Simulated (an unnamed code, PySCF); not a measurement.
Gas-phase reaction R1 → P1, each structure at its B3LYP-D3(BJ)/def2-TZVP stationary point, reached from a drawn start; harmonic modes at that level show minima.
R1, C3H8O2 (SMILES COCOC) (charge 0, multiplicity 1):
```xyz
13

C      2.030     0.624     0.958
O      0.701     0.202     1.175
C      0.006     0.002    -0.015
O     -1.276    -0.407     0.345
C     -2.099    -0.649    -0.777
H      2.602    -0.121     0.391
H      2.067     1.579     0.417
H      2.487     0.753     1.937
H     -0.036     0.939    -0.604
H      0.503    -0.773    -0.630
H     -3.070    -0.960    -0.397
H     -1.691    -1.445    -1.412
H     -2.226     0.255    -1.386
```
P1, C3H8O2 (SMILES COCOC) (charge 0, multiplicity 1):
```csv
atom,x (Å),y (Å),z (Å)
C,1.5007,0.7548,1.2756
O,0.1803,0.3141,1.5617
C,-0.6233,0.1889,0.4458
O,-0.1625,-0.8710,-0.3659
C,-0.8977,-0.9946,-1.5638
H,2.0519,0.0094,0.6995
H,1.4822,1.6989,0.7174
H,1.9920,0.9139,2.2333
H,-1.6370,-0.0199,0.8076
H,-0.6276,1.1209,-0.1490
H,-0.4676,-1.8235,-2.1227
H,-0.8351,-0.0826,-2.1717
H,-1.9562,-1.2094,-1.3678
```

P less R. No zero-point or thermal terms. One arrangement of each flexible species, with no search for the lowest.

Frozen-core correlation throughout. CBS: X⁻³ extrapolation of the correlation energy, Hartree–Fock from the larger set.

The values were computed with the unnamed code (Gaussian basis) for Hartree–Fock, density functionals and correlated methods; PySCF for the D3/D4 terms. All values are computed, each at the level named.

PBE/def2-TZVPP gives -2.92 kcal/mol for the reaction energy.

How do the other levels lie against it? Give each less PBE: PBE-D3(BJ)/def2-TZVPP, r2SCAN/def2-TZVPP, PBE0/def2-TZVPP, wB97M-V/def2-TZVPP, B2PLYP/def2-TZVPP, MP2/CBS(cc-pVTZ, cc-pVQZ), MP2/CBS(cc-pVTZ, cc-pVQZ) + ΔCCSD(T)/cc-pVTZ.

PBE-D3(BJ)/def2-TZVPP -0.13; r2SCAN/def2-TZVPP -0.06; PBE0/def2-TZVPP 0.17; wB97M-V/def2-TZVPP -0.18; B2PLYP/def2-TZVPP -0.11; MP2/CBS(cc-pVTZ, cc-pVQZ) -0.15; MP2/CBS(cc-pVTZ, cc-pVQZ) + ΔCCSD(T)/cc-pVTZ -0.15 kcal/mol. 1 of 7 lie above PBE; the widest gap is to wB97M-V/def2-TZVPP.

The unnamed code is a first-principles code.
